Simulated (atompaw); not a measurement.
# antimony: PAW (atompaw) pseudisation with PBE, scalar-relativistic reference atom.

- Element: antimony (Sb)
- Generator: atompaw 4.2.0.5
- Type: PAW
- Functional: PBE
- Relativity: scalar-relativistic
- Frozen core: [Kr] 4d10
- Valence charge: 5
- Reference configuration: 5s2 5p2.75 (charge +0.25)
- Partial waves: 5s (bound); 5s channel at 0.95 Ry; 5p (bound); 5p channel at 1.9 Ry; 5d channel at 0.45 Ry; 5d channel at 2.75 Ry
- Local potential: vpsmatchnc scheme with l = 3 at -0.5 Ry, radius 2.25 bohr
- Core correction: smooth core density matched at 1.70 bohr
- Augmentation charge: gaussian compensation charge, radius 1.75 bohr; PAW radius 2.35 bohr; waves and projectors: bloechl

**Question.** Does the generator finish with these settings?

**Answer.** No. atompaw 4.2.0.5 stopped with "atompaw: terminating projector 1000": the iteration for the Blöchl projector did not settle.

Run time: the atompaw run behind this lasted 4 s of wall time on one thread (processor not recorded).
